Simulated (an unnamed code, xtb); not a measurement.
Final energies of diboron tetrafluoride (drawn as FB(F)B(F)F), multiplicity 1 in kcal/mol relative to the start "every atom displaced at random, sigma 0.10 A", each level at its own relaxed geometry (xtb for GFN2-xTB, else the unnamed code in def2-TZVP; the unnamed code runs restricted). A star marks a level that ends at another structure (bonds, symmetry or shape) than B3LYP (VWN5). These are local relaxations, not a global search.

The structure taken as zero, at B3LYP (VWN5)/def2-TZVP:

```xyz
6

F     -1.5549    -0.8253     0.7616
B     -0.8587    -0.0313    -0.0346
F     -1.5453     0.7117    -0.8865
B      0.8587     0.0314     0.0345
F      1.6112    -0.7780    -0.6920
F      1.4890     0.8916     0.8169
```
Charge 0, spin multiplicity 1.

Some of these ends are very flat (a mode under 20 cm⁻¹), so their symmetry is not resolved and earns no star.

```json
[
 {"start": "every atom displaced at random, sigma 0.10 A", "ends at B3LYP (VWN5) as": "same bonds (D2d)", "GFN2-xTB": "0.0", "PBE": "0.0", "B3LYP (VWN5)": "0.0"},
 {"start": "positions of F1 and B2 exchanged", "ends at B3LYP (VWN5) as": "complex of BF3 + BF (closest contact B···B 2.9 Å) (C3v)", "GFN2-xTB": "57.4*", "PBE": "46.0*", "B3LYP (VWN5)": "45.3"}
]
```

* positions of F1 and B2 exchanged, GFN2-xTB: complex of BF3 + BF (closest contact F···B 2.3 Å) (C3v); against B3LYP (VWN5): another conformation or arrangement.
* positions of F1 and B2 exchanged, PBE: lost F–B; formed F–B (bonds: 1 B–B, 4 B–F) (C3v).

positions of F1 and B2 exchanged at B3LYP (VWN5): On the way the run lingered on a plateau 2.45 kcal/mol above its end.
positions of F1 and B2 exchanged at B3LYP (VWN5): Distances between the pieces and their soft modes are only loosely converged.
